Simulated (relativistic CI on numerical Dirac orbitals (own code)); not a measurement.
## Slater and spin-orbit integrals, Sg3+

Calculated at this level of theory: Dirac-Coulomb-Breit CI, KLI orbitals optimised for each configuration, model QED (radiative potential, 1s self-energy scaled to tabulated hydrogen-like ionisation energies), valence Slater integrals scaled by 0.85, P86 correlation energy added to each configuration (own radial code, finite nucleus).

Slater integrals F^k, G^k are unscaled and averaged over j, outside the closed core [Rn] 5f14; ζ comes from projecting the Hamiltonian with its Breit term on Σ l·s of the shell.

- 6d3: F^2(6d,6d) = 53534, F^4(6d,6d) = 35820, ζ(6d) = 4445.6 cm⁻¹; <r>(6d) = 1.983, <r^2>(6d) = 4.481 (bohr units).
- 6d2 7s: F^2(6d,6d) = 53852, F^4(6d,6d) = 36041, ζ(6d) = 4725.3, G^2(6d,7s) = 31666 cm⁻¹; <r>(6d) = 1.97, <r^2>(6d) = 4.426, <r>(7s) = 2.553, <r^2>(7s) = 7.238 (bohr units).
- 6d2 7p: F^2(6d,6d) = 54649, F^4(6d,6d) = 36634, ζ(6d) = 5118, F^2(6d,7p) = 28735, G^1(6d,7p) = 16599, G^3(6d,7p) = 12871, ζ(7p) = 18205 cm⁻¹; <r>(6d) = 1.944, <r^2>(6d) = 4.311, <r>(7p) = 3.269, <r^2>(7p) = 11.92 (bohr units).

Question: Give the Racah parameters of the d shell in 6d3.

Answer: B = F²/49 − 5F⁴/441 = 686 cm⁻¹ and C = 35F⁴/441 = 2843 cm⁻¹; values fitted to spectra at such low charge are typically 15 to 30 % smaller.

In this model ζ of a weakly bound d, f or g electron outside closed shells comes out too small, for d by up to a factor of two or three and at times with the wrong sign; that of an outer p electron is too small as well.

Correlation outside the listed configurations is missing or only estimated: errors of thousands of cm⁻¹ between configurations and terms are usual at this charge. Rates and lifetimes follow the computed energies and can be off by large factors. The fine structure of a lone outer electron comes out too small, for d and f at times inverted, and misplaced configurations move strength between like terms.

Averages of the first 10 configurations, taken without configuration mixing, which lowers the lowest level and can move excited configurations by several eV; other configurations of the list can lie among them:

```csv
Configuration,Parity,States,Average energy above the lowest level (eV)
6d3,even,120,3.4
6d2 7s,even,90,3.6
6d2 7p,odd,270,13.0
6d 7s 7p,odd,120,13.7
6d2 6f,odd,630,23.4
6d2 8s,even,90,20.8
6d2 7d,even,450,21.9
6d2 8p,odd,270,24.2
6d 6f 7s,odd,280,25.0
6d2 8d,even,450,28.0
```

Cost: the run behind this took 10 s of wall time on one thread of Intel Xeon Platinum 8488C (Sapphire Rapids). The host was shared with other jobs.
